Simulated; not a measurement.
CH₇GaSSi (`[CH3][GaH][SiH2]S`) at its PBE0-D4/def2-TZVP geometry, where that method's forces vanish. Total charge 0; spin multiplicity 1.

```
atom    x (Å)    y (Å)    z (Å)
  C1  -1.9343   0.6904   0.1789
 Ga2  -0.3096  -0.2348   0.7903
 Si3   1.7873   0.3670  -0.1199
  S4   1.0805  -1.2414  -1.4773
  H5  -2.7168  -0.0274  -0.0727
  H6  -1.7354   1.3195  -0.6892
  H7  -2.3092   1.3292   0.9835
  H8  -0.3109  -1.5127   1.7056
  H9   3.1462   0.0141   0.3723
 H10   1.8966   1.5346  -1.0348
 H11   1.4056  -2.2385  -0.6368
```

Q: For each bond, give half the difference of the two atoms' forces along it (eV/Å; positive pushes the atoms apart) under PBE-D4, r2SCAN-D4, B3LYP-D4, ωB97M-V in def2-TZVPP. (Best estimate.)

A: the program gave:
```
   bond  length (Å)  PBE-D4  r2SCAN-D4  B3LYP-D4  ωB97M-V
 C1–Ga2       1.967    0.04       0.03      0.18     0.05
  C1–H5       1.091    0.10      -0.02     -0.07    -0.05
  C1–H6       1.090    0.10      -0.01     -0.07    -0.04
  C1–H7       1.094    0.11       0.00     -0.06    -0.04
Ga2–Si3       2.364   -0.06      -0.04      0.12     0.06
 Ga2–H8       1.572    0.01      -0.08     -0.09    -0.11
 Si3–S4       2.220    0.17       0.06      0.23     0.08
 Si3–H9       1.488    0.09       0.00     -0.11    -0.13
Si3–H10       1.487    0.11       0.00     -0.11    -0.12
 S4–H11       1.344    0.25       0.00     -0.03    -0.09
```

B3LYP here is the variant with VWN-RPA as its local correlation; programs differ in this.

Wall times of runs on this molecule (11 atoms): PBE-D4/def2-TZVPP single point, 2.4 s; PBE0-D4/def2-TZVPP single point, 3.3 s; r2SCAN-D4/def2-TZVPP single point, 4.8 s; B3LYP-D4/def2-TZVPP single point, 4.9 s; wB97M-V/def2-TZVPP single point, 12 s; PBE0-D4/def2-TZVP relaxation, 48 s. They ran on 4 threads of Arm Neoverse V2. The hosts were shared, so the times are rough. The program was a development build.
